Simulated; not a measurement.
One change: `N[CH]([AlH2])[SiH3]` becomes `CNC(N)[SiH3]`.

PBE0-D4/def2-TZVP geometries, multiplicity 1. Each molecule was computed in one conformer, which needn't be the lowest.

```json
{"property": "size of the dipole moment (PBE/def2-TZVPP) / D", "`N[CH]([AlH2])[SiH3]`": "1.87"}
{"property": "HOMO energy (PBE/def2-TZVPP) / eV", "`N[CH]([AlH2])[SiH3]`": "-5.52"}
{"property": "HOMO energy (PBE0/def2-TZVPP) / eV", "`N[CH]([AlH2])[SiH3]`": "-6.92"}
{"property": "LUMO energy (PBE0/def2-TZVPP) / eV", "`N[CH]([AlH2])[SiH3]`": "-1.46"}
{"property": "LUMO energy (B3LYP/def2-TZVPP) / eV", "`N[CH]([AlH2])[SiH3]`": "-1.67"}
{"property": "size of the dipole moment (ωB97M-V/def2-TZVPP) / D", "`N[CH]([AlH2])[SiH3]`": "1.86"}
```

Give the same properties after the change, and the shifts. (An estimate is asked.)

The program gave:
```csv
property,`CNC(N)[SiH3]`,shift
size of the dipole moment (PBE/def2-TZVPP) / D,1.40,-0.47
HOMO energy (PBE/def2-TZVPP) / eV,-5.04,0.48
HOMO energy (PBE0/def2-TZVPP) / eV,-6.35,0.57
LUMO energy (PBE0/def2-TZVPP) / eV,0.60,2.06
LUMO energy (B3LYP/def2-TZVPP) / eV,0.34,2.01
size of the dipole moment (ωB97M-V/def2-TZVPP) / D,1.33,-0.53
```

With PBE0 the HOMO rises by 0.57 eV and the LUMO rises by 2.06 eV, so the gap widens by about 1.49 eV. PBE moves the HOMO by 0.48 eV and ωB97M-V by 0.64 eV. Dipoles are sizes alone; their direction can turn.

B3LYP here is the variant with VWN-RPA as its local correlation; programs differ in this.

Positive LUMOs are unbound, so they and the gaps depend on the basis.

Wall times of runs on species here (12 to 15 atoms): PBE0-D4/def2-TZVPP single point (2 runs), 3.2 to 4.1 s each; wB97M-V/def2-TZVPP single point (2 runs), 12 to 17 s each; PBE0-D4/def2-TZVP relaxation (2 runs), 40 to 45 s each. They ran on 4 threads of Arm Neoverse V1. The hosts were shared, so the times are rough. The program was a development build.
